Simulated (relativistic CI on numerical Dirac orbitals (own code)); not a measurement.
## Ra LXI: computed level list

These numbers are calculated, not measured: Dirac-Coulomb-Breit CI, orbitals from a KLI potential per configuration, model QED (radiative potential, 1s self-energy scaled to tabulated hydrogen-like ionisation energies), unscaled Slater integrals (own radial code, finite nucleus).

Configurations in the expansion (outside the closed core [Ne]): 3s2 3p6 3d10, 3s2 3p6 3d9 4s, 3s2 3p6 3d9 4p, 3s2 3p6 3d9 4d, 3s2 3p5 3d10 4s, 3s2 3p6 3d9 4f, 3s2 3p5 3d10 4p, 3s2 3p6 3d8 4s2, 3s2 3p5 3d10 4d, 3s2 3p6 3d8 4s 4p, 3s 3p6 3d10 4s, 3s2 3p6 3d9 5s, 3s2 3p5 3d10 4f, 3s2 3p6 3d8 4p2, 3s2 3p6 3d8 4s 4d, 3s2 3p6 3d9 5p. Levels of other configurations are missing.

| No. | Configuration | Term | J | E (Ry) | % | Landé g | jj configuration (%) |
| --- | --- | --- | --- | --- | --- | --- | --- |
| 41 | 3s2 3p6 3d9 4f | 3P° | 1 | 239.782 | 70 | 1.188 | 3d5/2^5 4f5/2 (94) |
| 42 | 3s2 3p6 3d9 4f | 3H° | 5 | 240.115 | 52 | 1.013 | 3d5/2^5 4f5/2 (100) |
| 43 | 3s2 3p6 3d9 4f | 3D° | 2 | 240.270 | 56 | 1.087 | 3d5/2^5 4f5/2 (97) |
| 44 | 3s2 3p6 3d9 4f | 3F° | 3 | 240.559 | 55 | 1.058 | 3d5/2^5 4f5/2 (97) |
| 45 | 3s2 3p6 3d9 4f | 3G° | 4 | 240.641 | 51 | 1.021 | 3d5/2^5 4f5/2 (100) |
| 46 | 3s2 3p6 3d9 4f | 3H° | 6 | 241.137 | 100 | 1.156 | 3d5/2^5 4f7/2 (100) |
| 47 | 3s2 3p6 3d9 4f | 1D° | 2 | 241.281 | 56 | 1.079 | 3d5/2^5 4f7/2 (97) |
| 48 | 3s2 3p6 3d9 4f | 3F° | 4 | 241.716 | 64 | 1.146 | 3d5/2^5 4f7/2 (100) |
| 49 | 3s2 3p6 3d9 4f | 3G° | 5 | 241.862 | 83 | 1.156 | 3d5/2^5 4f7/2 (100) |
| 50 | 3s2 3p6 3d9 4f | 1F° | 3 | 241.923 | 49 | 1.110 | 3d5/2^5 4f7/2 (97) |
| 51 | 3s2 3p6 3d9 4f | 3D° | 1 | 243.620 | 45 | 0.878 | 3d5/2^5 4f7/2 (88) |
| 52 | 3s2 3p6 3d9 4f | 3H° | 4 | 251.346 | 85 | 0.822 | 3d3/2^3 3d5/2^6 4f5/2 (99) |
| 53 | 3s2 3p6 3d9 4f | 3F° | 2 | 251.578 | 47 | 0.901 | 3d3/2^3 3d5/2^6 4f5/2 (96) |
| 54 | 3s2 3p6 3d9 4f | 3G° | 3 | 252.074 | 71 | 0.822 | 3d3/2^3 3d5/2^6 4f5/2 (100) |
| 55 | 3s2 3p6 3d9 4f | 3P° | 2 | 252.384 | 43 | 1.238 | 3d3/2^3 3d5/2^6 4f7/2 (96) |
| 56 | 3s2 3p6 3d9 4f | 3H° | 5 | 252.654 | 46 | 1.031 | 3d3/2^3 3d5/2^6 4f7/2 (100) |
| 57 | 3s2 3p6 3d9 4f | 3F° | 3 | 252.973 | 41 | 1.138 | 3d3/2^3 3d5/2^6 4f7/2 (100) |
| 58 | 3s2 3p6 3d9 4f | 3G° | 4 | 253.099 | 46 | 1.068 | 3d3/2^3 3d5/2^6 4f7/2 (99) |
| 59 | 3s2 3p6 3d9 4f | 1P° | 1 | 253.861 | 64 | 0.927 | 3d3/2^3 3d5/2^6 4f5/2 (94) |
| 60 | 3s2 3p5 3d10 4p | 3D | 3 | 254.467 | 100 | 1.321 | 3p3/2^3 4p3/2 (100) |
| 61 | 3s2 3p5 3d10 4p | 1P | 1 | 254.473 | 56 | 1.311 | 3p3/2^3 4p3/2 (100) |
| 62 | 3s2 3p5 3d10 4p | 3P | 2 | 254.953 | 67 | 1.322 | 3p3/2^3 4p3/2 (100) |
| 63 | 3s2 3p5 3d10 4p | 1S | 0 | 256.932 | 62 |  | 3p3/2^3 4p3/2 (98) |
| 64 | 3s2 3p5 3d10 4d | 3P° | 0 | 268.382 | 100 |  | 3p3/2^3 4d3/2 (100) |
| 65 | 3s2 3p5 3d10 4d | 3P° | 1 | 268.775 | 60 | 1.107 | 3p3/2^3 4d3/2 (99) |
| 66 | 3s2 3p5 3d10 4d | 3F° | 3 | 268.813 | 53 | 1.051 | 3p3/2^3 4d3/2 (100) |
| 67 | 3s2 3p5 3d10 4d | 3D° | 2 | 269.126 | 54 | 1.062 | 3p3/2^3 4d3/2 (100) |
| 68 | 3s2 3p5 3d10 4d | 3F° | 4 | 272.675 | 100 | 1.239 | 3p3/2^3 4d5/2 (100) |
| 69 | 3s2 3p5 3d10 4d | 1D° | 2 | 272.891 | 48 | 1.196 | 3p3/2^3 4d5/2 (100) |
| 70 | 3s2 3p5 3d10 4d | 1P° | 1 | 272.905 | 63 | 1.051 | 3p3/2^3 4d5/2 (99) |
| 71 | 3s2 3p5 3d10 4d | 3D° | 3 | 273.175 | 71 | 1.230 | 3p3/2^3 4d5/2 (100) |
| 72 | 3s2 3p5 3d10 4s | 3P° | 0 | 279.999 | 100 |  | 3p1/2 3p3/2^4 4s (100) |
| 73 | 3s2 3p5 3d10 4s | 3P° | 1 | 280.147 | 66 | 1.314 | 3p1/2 3p3/2^4 4s (100) |
| 74 | 3s2 3p5 3d10 4f | 3D | 1 | 286.952 | 99 | 0.501 | 3p3/2^3 4f5/2 (99) |
| 75 | 3s2 3p5 3d10 4f | 3G | 4 | 287.508 | 55 | 1.026 | 3p3/2^3 4f5/2 (100) |
| 76 | 3s2 3p5 3d10 4f | 3D | 2 | 287.532 | 65 | 0.983 | 3p3/2^3 4f5/2 (89) |
| 77 | 3s2 3p5 3d10 4f | 3F | 3 | 287.914 | 54 | 1.000 | 3p3/2^3 4f5/2 (99) |
| 78 | 3s2 3p5 3d10 4f | 3G | 5 | 288.438 | 100 | 1.190 | 3p3/2^3 4f7/2 (100) |
| 79 | 3s2 3p5 3d10 4f | 1F | 3 | 288.844 | 48 | 1.122 | 3p3/2^3 4f7/2 (99) |
| 80 | 3s2 3p5 3d10 4f | 3F | 4 | 289.220 | 71 | 1.169 | 3p3/2^3 4f7/2 (100) |
| 81 | 3s2 3p5 3d10 4f | 1D | 2 | 289.541 | 66 | 0.953 | 3p3/2^3 4f7/2 (89) |
| 82 | 3s2 3p5 3d10 4p | 3D | 1 | 289.732 | 73 | 0.647 | 3p1/2 3p3/2^4 4p1/2 (99) |
| 83 | 3s2 3p5 3d10 4p | 3P | 0 | 291.279 | 63 |  | 3p1/2 3p3/2^4 4p1/2 (100) |
| 84 | 3s2 3p6 3d9 5s | 3D | 3 | 298.884 | 100 | 1.319 | 3d5/2^5 5s (100) |
| 85 | 3s2 3p6 3d9 5s | 1D | 2 | 298.952 | 60 | 1.049 | 3d5/2^5 5s (100) |
| 86 | 3s 3p6 3d10 4s | 3S | 1 | 303.324 | 96 | 1.958 | 3s 4s (96) |
| 87 | 3s2 3p6 3d9 5p | 3P° | 2 | 303.695 | 50 | 1.279 | 3d5/2^5 5p1/2 (100) |
| 88 | 3s2 3p6 3d9 5p | 3F° | 3 | 303.722 | 45 | 1.095 | 3d5/2^5 5p1/2 (100) |
| 89 | 3s 3p6 3d10 4s | 1S | 0 | 304.778 | 100 |  | 3s 4s (100) |
| 90 | 3s2 3p5 3d10 4p | 3D | 2 | 308.875 | 48 | 1.152 | 3p1/2 3p3/2^4 4p3/2 (96) |
| 91 | 3s2 3p5 3d10 4p | 3P | 1 | 309.034 | 48 | 1.508 | 3p1/2 3p3/2^4 4p3/2 (95) |
| 92 | 3s2 3p6 3d9 5s | 3D | 1 | 310.174 | 99 | 0.485 | 3d3/2^3 3d5/2^6 5s (99) |
| 93 | 3s2 3p6 3d9 5s | 3D | 2 | 310.243 | 58 | 1.087 | 3d3/2^3 3d5/2^6 5s (96) |
| 94 | 3s2 3p6 3d9 5p | 3F° | 4 | 312.730 | 100 | 1.238 | 3d5/2^5 5p3/2 (100) |
| 95 | 3s2 3p6 3d9 5p | 1D° | 2 | 312.816 | 45 | 1.189 | 3d5/2^5 5p3/2 (100) |
| 96 | 3s2 3p6 3d9 5p | 1P° | 1 | 312.844 | 57 | 1.083 | 3d5/2^5 5p3/2 (100) |
| 97 | 3s2 3p6 3d9 5p | 3D° | 3 | 312.939 | 72 | 1.228 | 3d5/2^5 5p3/2 (100) |
| 98 | 3s2 3p6 3d9 5p | 3F° | 2 | 314.938 | 74 | 0.749 | 3d3/2^3 3d5/2^6 5p1/2 (100) |
| 99 | 3s2 3p6 3d9 5p | 3D° | 1 | 315.084 | 48 | 0.822 | 3d3/2^3 3d5/2^6 5p1/2 (100) |
| 100 | 3s2 3p5 3d10 4d | 3F° | 2 | 323.064 | 73 | 0.762 | 3p1/2 3p3/2^4 4d3/2 (98) |
| 101 | 3s2 3p5 3d10 4d | 3D° | 1 | 323.269 | 48 | 0.835 | 3p1/2 3p3/2^4 4d3/2 (95) |
| 102 | 3s2 3p6 3d9 5p | 3P° | 0 | 323.893 | 100 |  | 3d3/2^3 3d5/2^6 5p3/2 (100) |
| 103 | 3s2 3p6 3d9 5p | 3F° | 3 | 324.010 | 52 | 1.056 | 3d3/2^3 3d5/2^6 5p3/2 (99) |
| 104 | 3s2 3p6 3d9 5p | 3P° | 1 | 324.098 | 49 | 1.027 | 3d3/2^3 3d5/2^6 5p3/2 (95) |
| 105 | 3s2 3p6 3d9 5p | 3D° | 2 | 324.185 | 52 | 1.051 | 3d3/2^3 3d5/2^6 5p3/2 (98) |
| 106 | 3s2 3p5 3d10 4d | 3P° | 2 | 327.098 | 47 | 1.280 | 3p1/2 3p3/2^4 4d5/2 (100) |
| 107 | 3s2 3p5 3d10 4d | 3F° | 3 | 327.173 | 44 | 1.101 | 3p1/2 3p3/2^4 4d5/2 (99) |
| 108 | 3s2 3p5 3d10 4f | 3G | 3 | 341.779 | 73 | 0.816 | 3p1/2 3p3/2^4 4f5/2 (100) |
| 109 | 3s2 3p5 3d10 4f | 3F | 2 | 342.351 | 45 | 0.883 | 3p1/2 3p3/2^4 4f5/2 (100) |
| 110 | 3s2 3p5 3d10 4f | 3D | 3 | 342.988 | 53 | 1.195 | 3p1/2 3p3/2^4 4f7/2 (100) |

Energies count from the lowest computed level; ° marks odd parity. Filled j subshells are mostly left out of the jj labels.

The mean weight of the leading LS term, summed over parents, in these 70 levels is 65 %, and that of the leading jj configuration (from the same eigenvectors) 98 %, so jj coupling describes them better and the LS labels are nominal.

At this charge energies of transitions that change n are usually good to better than 1 %, and those within a shell (Δn = 0) to a few per cent.

LS names give the leading component of a level, which can be under half, so a name can repeat, a term be missing and a line seem to break the LS rules.

Cost: the calculation behind this needed 0.68 s (wall time) on one thread (processor not recorded).
